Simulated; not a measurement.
Species: the californium ion Cf4+. Configuration: [Xe] 4f14 5d10 5f8 6s1 6p6 7p1 (not the ground configuration).

Method: Dirac Kohn-Sham, B86b exchange with PBE correlation, spin-unpolarised, spherical densities, finite nucleus; open shells fill j = l - 1/2 first; Fermi nuclear charge, rms radius 5.84 fm (estimated from 0.836 A^(1/3) + 0.57 fm); computed with a radial shooting solver on a logarithmic mesh with Libxc functionals.

Energy parts (eV):
| part | energy |
|---|---|
| total | -899931.38 |
| kinetic | 1142293.19 |
| electron-nucleus | -2355207.14 |
| Hartree | 327654.13 |
| exchange-correlation | -14671.56 |

Orbitals (lengths in bohr, moments of r in powers of bohr; r(max) is where P^2 peaks):
\begin{tabular}{lrrrrr}
orbital & occ. & eigenvalue (eV) & r(max) & <r^4> & <1/r> \\ \hline
1s1/2 & 2 & -135171.0 & 0.007213 & 1.392e-07 & 137.8 \\
2s1/2 & 2 & -25914.81 & 0.04398 & 0.00001824 & 35.37 \\
2p1/2 & 2 & -25081.40 & 0.03075 & 0.00001018 & 35.41 \\
2p3/2 & 4 & -19814.89 & 0.04049 & 0.00002157 & 24.53 \\
3s1/2 & 2 & -6712.038 & 0.1246 & 0.0006473 & 12.77 \\
3p1/2 & 2 & -6323.330 & 0.1148 & 0.0005408 & 12.70 \\
3p3/2 & 4 & -5089.875 & 0.1340 & 0.0009323 & 9.809 \\
3d3/2 & 4 & -4474.564 & 0.1025 & 0.0005801 & 9.713 \\
3d5/2 & 6 & -4233.937 & 0.1075 & 0.0006749 & 9.171 \\
4s1/2 & 2 & -1811.111 & 0.2764 & 0.01272 & 5.481 \\
4p1/2 & 2 & -1630.808 & 0.2716 & 0.01271 & 5.376 \\
4p3/2 & 4 & -1299.075 & 0.3080 & 0.02063 & 4.388 \\
4d3/2 & 4 & -1012.979 & 0.2948 & 0.02085 & 4.213 \\
4d5/2 & 6 & -953.4311 & 0.3050 & 0.02372 & 4.023 \\
4f5/2 & 6 & -576.6062 & 0.2556 & 0.02272 & 3.779 \\
4f7/2 & 8 & -560.2853 & 0.2600 & 0.02415 & 3.707 \\
5s1/2 & 2 & -453.9441 & 0.5648 & 0.2114 & 2.478 \\
5p1/2 & 2 & -380.2887 & 0.5771 & 0.2455 & 2.369 \\
5p3/2 & 4 & -295.8537 & 0.6501 & 0.4014 & 1.994 \\
5d3/2 & 4 & -187.4608 & 0.6905 & 0.6208 & 1.778 \\
5d5/2 & 6 & -174.8053 & 0.7134 & 0.7149 & 1.704 \\
6s1/2 & 1 & -105.5834 & 1.173 & 4.438 & 1.069 \\
6p1/2 & 2 & -82.5051 & 1.260 & 6.482 & 0.9669 \\
6p3/2 & 4 & -66.9964 & 1.442 & 11.20 & 0.8184 \\
5f5/2 & 6 & -56.2323 & 0.8475 & 3.093 & 1.245 \\
5f7/2 & 2 & -54.3281 & 0.8633 & 3.392 & 1.216 \\
6d3/2 & 0 & -39.4465 & 1.783 & 32.28 & 0.6262 \\
6d5/2 & 0 & -37.9053 & 1.850 & 37.07 & 0.6020 \\
7s1/2 & 0 & -35.9080 & 2.563 & 92.91 & 0.4727 \\
7p1/2 & 1 & -29.5383 & 2.878 & 148.0 & 0.4196 \\
7p3/2 & 0 & -26.2634 & 3.236 & 223.4 & 0.3746 \\
\end{tabular}

The highest occupied level is 7p1/2 at -29.538 eV. The configuration is held as typed, so some empty levels lie below it. The electron density at the nucleus is 1.028e+07 e/bohr^3. Summed over all electrons, <r^2> = 52.69 bohr^2, which gives a Langevin (diamagnetic) susceptibility term of -41.7 x 10^-6 cm^3/mol.

Timing: the calculation behind this took 0.29 s on one thread (processor not recorded).
